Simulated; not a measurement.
Reactions of orthosilicic acid.

Computed with an electronic-structure code on PBE0-D4/def2-TZVP structures; ΔE is electronic, products minus reactants. CCSD(T)/CBS is the MP2 limit (def2-TZVPP, def2-QZVPP) plus CCSD(T) − MP2 in def2-TZVPP, frozen cores. This one scheme is used for every species. Functionals use def2-TZVPP. One conformer a species, not always the lowest.

| reaction | CCSD/CBS(def2) (eV) | ωB97M-V (eV) |
| --- | --- | --- |
| `O[Si](O)(O)O` + `OC[BH][AlH2]` → `OC[Si](O)(O)O` + `O[BH][AlH2]` | 0.03 | -0.05 |
| `O[Si](O)(O)O` + `BO` → `BO[Si](O)(O)O` + H₂O | 0.11 | 0.16 |
| `O[Si](O)(O)O` + `CCO[SiH3]` → `CCO[Si](O)(O)O` + `O[SiH3]` | 0.03 | 0.02 |
| `O[Si](O)(O)O` + NH₃ → `N[Si](O)(O)O` + H₂O | 0.49 | 0.50 |
| `O[Si](O)(O)O` + `O[SiH](F)[SiH](Cl)Cl` → `O[SiH](F)[Si](O)(O)O` + `O[SiH](Cl)Cl` | 0.19 | 0.17 |
| `O[Si](O)(O)O` + `O[SiH2]F` → `O[Si](O)(O)O[SiH2]F` + H₂O | -0.20 | -0.14 |
| `O[Si](O)(O)O` + `O[SiH2]C[SiH2]S` → `O[SiH2]C[Si](O)(O)O` + `O[SiH2]S` | 0.01 | -0.05 |
| `O[Si](O)(O)O` + `C[SiH](N)O` → `C[SiH](O)[Si](O)(O)O` + `NO` | 4.66 | 4.54 |
| `O[Si](O)(O)O` + `N[SiH](O)Cl` → `O[SiH](Cl)[Si](O)(O)O` + `NO` | 4.68 | 4.57 |

Question: Give the CCSD(T)/CBS values in the same order. (Estimate.)

Answer: The calculation gave: 0.00, 0.11, 0.02, 0.48, 0.18, -0.19, -0.01, 4.60, 4.62 eV.

Largest T1 diagnostic: 0.014, for `O[BH][AlH2]`.

Wall times of runs on species here (3 to 15 atoms): PBE0-D4/def2-TZVPP single point (25 runs), 0.2 to 20 s each on 2 to 4 threads, plus one NVIDIA H100 GPU for 6 of the runs; PBE0-D4/def2-TZVP vibrational analysis (15 runs), 0.8 s to 4.1 min each on 2 to 4 threads. They ran on various AMD EPYC and Arm Neoverse processors (where recorded). Some hosts and some GPUs were shared, so the times are rough. The program was a development build.
